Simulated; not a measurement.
Problem. The table gives one normalised radial function P(r) = r R(r) of Po26+ in [Kr] 4d10 4f12 (r in bohr). Method: scalar-relativistic Kohn-Sham, PBEsol, spin-polarised, spherical densities, finite nucleus; open shells are filled with parallel spins first (spin-orbit coupling, left out, can overturn this in heavy ions); Fermi nuclear charge, rms radius 5.5628 fm; computed with a radial shooting solver on a logarithmic mesh with Libxc functionals.

r           P
0.001802   0.0002
0.002031   0.0002
0.00229    0.0003
0.002603   0.0005
0.002935   0.0007
0.003309   0.0009
0.003761   0.0013
0.00424    0.0017
0.004781   0.0024
0.005434   0.0034
0.006127   0.0046
0.006908   0.0063
0.007851   0.0089
0.008852   0.0121
0.009981   0.0165
0.01134    0.0229
0.01279    0.0310
0.01442    0.0418
0.01639    0.0571
0.01848    0.0761
0.02083    0.1009
0.02368    0.1351
0.0267     0.1760
0.0301     0.2271
0.03394    0.2898
0.03858    0.3706
0.04349    0.4597
0.04904    0.5607
0.05574    0.6784
0.06284    0.7925
0.07085    0.9017
0.08053    0.9997
0.0908     1.0588
0.1024     1.0688
0.1164     1.0063
0.1312     0.8640
0.1479     0.6327
0.1681     0.2912
0.1895    -0.1010
0.2137    -0.5317
0.2429    -0.9863
0.2739    -1.3571
0.3088    -1.6287
0.3509    -1.7736
0.3957    -1.7624
0.4461    -1.6219
0.503     -1.3842
0.5717    -1.0733
0.6446    -0.7764
0.7268    -0.5133
0.826     -0.2960
0.9314    -0.1576
1.05      -0.0741
1.193     -0.0284
1.346     -0.0098

Which n and l does it have? It may be an empty orbital.

Solution. n = 4, l = 2: the number of nodes gives n - l - 1 = 1, the rise at small r (about r^(l+1), flatter next to the nucleus through relativity) gives l, and the extent must fit the shell. The curve is that of 4d up; the table hardly tells the two spins apart. 4d up: eigenvalue -1153.6 eV, 1 radial node at r = 0.184 bohr, <r> = 0.400 bohr, 90 % of the charge inside 0.590 bohr.

The run behind this took 0.22 s on one thread (processor not recorded).
